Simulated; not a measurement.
One change: `BN([SiH3])[SiH2]C` becomes `BN([SiH2]C)[SiH](C)C`.

PBE0-D4/def2-TZVP geometries, multiplicity 1. Each molecule was computed in one conformer, which needn't be the lowest.

| property | `BN([SiH3])[SiH2]C` |
| --- | --- |
| HOMO energy (PBE/def2-TZVPP) / eV | -7.05 |
| LUMO energy (ωB97M-V/def2-TZVPP) / eV | 1.28 |
| size of the dipole moment (PBE/def2-TZVPP) / D | 1.23 |
| HOMO–LUMO gap (PBE0/def2-TZVPP) / eV | 7.72 |
| LUMO energy (PBE0/def2-TZVPP) / eV | -0.54 |
| HOMO energy (PBE0/def2-TZVPP) / eV | -8.27 |

**Question.** Give the same properties after the change, and the shifts. (Estimate.)

**Answer.** The program gave:
```tsv
property	`BN([SiH2]C)[SiH](C)C`	shift
HOMO energy (PBE/def2-TZVPP) / eV	-6.75	0.30
LUMO energy (ωB97M-V/def2-TZVPP) / eV	1.45	0.17
size of the dipole moment (PBE/def2-TZVPP) / D	1.86	0.63
HOMO–LUMO gap (PBE0/def2-TZVPP) / eV	7.63	-0.09
LUMO energy (PBE0/def2-TZVPP) / eV	-0.34	0.20
HOMO energy (PBE0/def2-TZVPP) / eV	-7.97	0.30
```

With PBE0 the HOMO rises by 0.30 eV and the LUMO rises by 0.20 eV, so the gap narrows by about 0.10 eV. PBE moves the HOMO by 0.30 eV and ωB97M-V by 0.29 eV. Dipoles are sizes alone; their direction can turn.

Positive LUMOs are unbound, so they and the gaps depend on the basis.

Wall times of runs on species here (15 to 21 atoms): PBE0-D4/def2-TZVPP single point (2 runs), 3 to 9 s each on one NVIDIA H100 GPU, with 2 to 4 threads; PBE0-D4/def2-TZVP vibrational analysis, 90 s on one NVIDIA H100 GPU, with 2 threads. The processor was AMD EPYC 7R13. The hosts and some GPUs were shared, so the times are rough. The program was a development build.
